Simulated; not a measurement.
Spin polarisation of the 5f10 shell in neutral californium. Start: [Rn] 5f(up 5, down 5) 7s2; electrons of 5f are moved from spin down to spin up, other shells keep equal spins. Method: scalar-relativistic Kohn-Sham, r2SCAN, spin-polarised, spherical densities, finite nucleus; meta-GGA in the generalised Kohn-Sham scheme; Fermi nuclear charge, rms radius of each element as measured or else 0.836 A^(1/3) + 0.57 fm; computed with a radial shooting solver on a logarithmic mesh with Libxc functionals.

| moment (Bohr magnetons) | E - E(0) (eV) | e(5f up) (eV) | e(5f down) (eV) | 7s down minus up (eV) | 6p down minus up (eV) |
|---|---|---|---|---|---|
| 0 | 0.000 | -4.122 | -4.122 | 0.000 | 0.000 |
| 1 | -0.188 | -4.486 | -3.734 | 0.047 | 0.408 |
| 2 | -0.752 | -4.828 | -3.324 | 0.094 | 0.817 |
| 3 | -1.693 | -5.148 | -2.889 | 0.142 | 1.228 |
| 4 | -3.012 | -5.443 | -2.430 | 0.192 | 1.642 |

At moment 4 the spin-polarisation energy is -3.012 eV and the 5f exchange splitting 3.013 eV, that is 0.753 eV per Bohr magneton; E = -I m^2/4 would give I = 0.753 eV.

Cost: 5 timed runs behind this took 0.35 to 0.55 s of wall time each (median 0.39 s), on one thread (processor not recorded).
